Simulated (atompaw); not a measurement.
**Plane-wave convergence, PAW (atompaw) potential for C**

carbon (C), PAW, made with atompaw 4.2.0.5 (PBE, non-relativistic). Core [He], reference 2s2 2p2. Waves: 2s (bound); 2s channel at 0.9 Ry; 2p (bound); 2p channel at 3.8 Ry; 3d channel at 1.28 Ry. Local part: troulliermartins scheme with l = 3 at 0 Ry, radius 2.55 bohr. Core correction: smooth core density matched at 3.00 bohr. Augmentation charge: sinc compensation charge, radius 2.70 bohr; PAW radius 3.00 bohr; waves and projectors: bloechl.

The pseudo-atom Hamiltonian at the reference potential is diagonalised in spherical Bessel functions j_l(qr) that vanish at 20 bohr, with q² up to the cutoff. All-electron valence levels (Ry): 2s -1.0098, 2p -0.3887.

How do the lowest levels (Ry) of each channel move with the cutoff, and are there ghosts?

```
cutoff (Ry)     s #1     s #2     p #1    d #1    f #1  Σ f·Δε (mRy)
          8  -1.0084  -0.0143  -0.3366  0.0725  0.1168         107.2
         10  -1.0095  -0.0143  -0.3763  0.0725  0.1168          25.4
         12  -1.0096  -0.0144  -0.3860  0.0725  0.1168           5.9
         15  -1.0096  -0.0144  -0.3885  0.0725  0.1168           0.8
         18  -1.0097  -0.0144  -0.3887  0.0725  0.1168           0.3
         21  -1.0098  -0.0144  -0.3887  0.0725  0.1168           0.1
        400  -1.0098  -0.0144  -0.3887  0.0725  0.1168           0.0
```

Result: no extra level below or beside the all-electron valence levels (s, p, d, f tested); 10 mRy is reached at 12 Ry and 1 mRy at 15 Ry.

Run time: the atompaw run behind this took 0.45 s of wall time on one thread (processor not recorded).
